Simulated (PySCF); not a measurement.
From one molecule to another.

First species: C₆H₁₂SSi.
Geometry (GFN2-xTB, Å), atoms numbered from 1 in this order:
```
atom  x, y, z in Å
C1    -2.614   -0.206    1.041
C2    -1.571   -0.230    0.207
C3    -1.683   -0.971   -1.091
C4    -0.319    0.461    0.523
C5    -0.364    1.454    1.658
C6     0.865    0.301   -0.084
S7     1.319   -0.766   -1.411
Si8    3.457   -0.559   -1.370
H9    -2.605    0.288    1.995
H10   -3.528   -0.716    0.789
H11   -1.061   -1.864   -1.074
H12   -1.345   -0.351   -1.918
H13   -2.714   -1.270   -1.267
H14   -1.183    2.156    1.514
H15   -0.514    0.940    2.606
H16    0.566    2.015    1.721
H17    1.703    0.887    0.262
H18    3.948   -1.119   -0.116
H19    3.876   -1.305   -2.541
H20    3.763    0.866   -1.446
```

Second species: C5H8O4Si.
SMILES: `C[SiH2]C(=O)O[C@H]1CC(=O)O1`

Levels: PBE0/pcSseg-1 for dipole moment, HOMO energy, LUMO energy and HOMO–LUMO gap; GFN2-xTB for rotational constant A and rotational constant C. Geometries: GFN2-xTB. Each structure is a single optimised conformer of the isolated species, non-relativistic unless stated. Electronic properties by PySCF.

Dipoles, sizes and rotational constants follow the conformer. The torsions of the flexible species, by atom-mapped SMILES:
- `[CH2:1]=[C:2]([CH3:3])/[C:4]([CH3:5])=[CH:6]\[S:7][SiH3:8]`: C1–C2–C4–C5 -14°, C4–C6–S7–Si8 -169°
- `[CH3:1][SiH2:2][C:3](=[O:4])[O:5][C@H:6]1[CH2:7][C:8](=[O:9])[O:10]1`: C1–Si2–C3–O4 95°, Si2–C3–O5–C6 174°, C3–O5–C6–C7 147°

```tsv
property	column X	column Y
dipole moment	1.42 D	3.63 D
HOMO energy	-5.98 eV	-8.15 eV
LUMO energy	-0.79 eV	-1.05 eV
HOMO–LUMO gap	5.19 eV	7.10 eV
rotational constant A	2.896 GHz	2.507 GHz
rotational constant C	0.592 GHz	0.493 GHz
```

Task: Which column belongs to which species?

Result: Column X is the first species and column Y the second. The first has 20 atoms and 78 electrons, the second 18 and 84.

Task: How does each property change from the first species to the second?

Result: dipole moment +2.21 D; HOMO energy -2.17 eV; LUMO energy -0.26 eV; HOMO–LUMO gap +1.91 eV; rotational constant A -0.389 GHz; rotational constant C -0.099 GHz.

On the first: A dipole of 1.42 D is allowed in C1, and pure rotational transitions are dipole-allowed. The dipole equals about 4.7 × 10⁻³⁰ C·m (1 D = 3.33564 × 10⁻³⁰ C·m).

On the second: A dipole of 3.63 D is allowed in C1, and pure rotational transitions are dipole-allowed. The dipole matches unit charges of opposite sign 0.76 Å apart (1 e·Å = 4.8032 D).

Run times: of two timed runs behind this (PBE0/pcSseg-1 NMR shielding; inputs of 18 to 20 atoms), the shorter took 75 s of wall time and the longer 98 s, on one thread of Arm Neoverse N1. The hosts were shared with other jobs.
